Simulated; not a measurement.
`[SiH3]C1([SiH3])[SiH2]S1` and `[SiH3]C1[SiH2]S1` differ in one atom or group.

PBE0-D4/def2-TZVP geometries, multiplicity 1.

```csv
property,`[SiH3]C1([SiH3])[SiH2]S1`
HOMO–LUMO gap (ωB97M-V/def2-TZVPP) / eV,10.12
LUMO energy (B3LYP/def2-TZVPP) / eV,-0.94
HOMO energy (PBE/def2-TZVPP) / eV,-5.87
size of the dipole moment (B3LYP/def2-TZVPP) / D,1.68
HOMO energy (PBE0/def2-TZVPP) / eV,-7.01
HOMO–LUMO gap (PBE0/def2-TZVPP) / eV,6.26
```

Question: Give the same properties after the change, and the shifts. (Best estimate.)

Answer: Computed: 
```csv
property,`[SiH3]C1[SiH2]S1`,shift
HOMO–LUMO gap (ωB97M-V/def2-TZVPP) / eV,10.32,0.20
LUMO energy (B3LYP/def2-TZVPP) / eV,-0.77,0.17
HOMO energy (PBE/def2-TZVPP) / eV,-5.84,0.03
size of the dipole moment (B3LYP/def2-TZVPP) / D,1.73,0.05
HOMO energy (PBE0/def2-TZVPP) / eV,-7.01,0.00
HOMO–LUMO gap (PBE0/def2-TZVPP) / eV,6.45,0.19
```

Dipoles are sizes alone; their direction can turn.

B3LYP here is the variant with VWN-RPA as its local correlation; programs differ in this.

Positive LUMOs are unbound, so they and the gaps depend on the basis.

Wall times of runs on species here (10 to 13 atoms): PBE0-D4/def2-TZVPP single point (2 runs), 5.5 to 6.5 s each on 2 to 4 threads; PBE0-D4/def2-TZVP vibrational analysis, 3.8 min on 2 threads. They ran on Arm Neoverse V1 or Arm Neoverse V2. The hosts were shared, so the times are rough. The program was a development build.
